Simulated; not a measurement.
Results of a calculation; reference values are marked as such.
Cf76+, configuration [Ar] 3d4. Level of theory: Dirac Kohn-Sham, LDA (Slater exchange, Perdew-Wang correlation), spin-unpolarised, spherical densities, finite nucleus; open shells fill j = l - 1/2 first; Fermi nuclear charge, rms radius 5.84 fm (estimated from 0.836 A^(1/3) + 0.57 fm) (a radial shooting solver on a logarithmic mesh with Libxc functionals).

Spin-orbit splittings of the eigenvalues, e(l+1/2) - e(l-1/2), with zeta = 2 splitting/(2l+1) and mean radii in bohr:

shell  occ.  splitting (eV)  zeta (eV)  <r> j=l-1/2  <r> j=l+1/2
2p        6            5316       3544      0.04080      0.05170
3p        6            1377      918.0       0.1195       0.1367
3d        4           282.0      112.8       0.1164       0.1214
4p        0           524.2      349.5       0.2399       0.2634
4d        0           111.1      44.44       0.2462       0.2524
4f        0           41.88      11.97       0.2211       0.2242

Timing: the run behind this took 0.11 s of wall time on one thread of Arm Neoverse N1. The host was shared with other jobs.
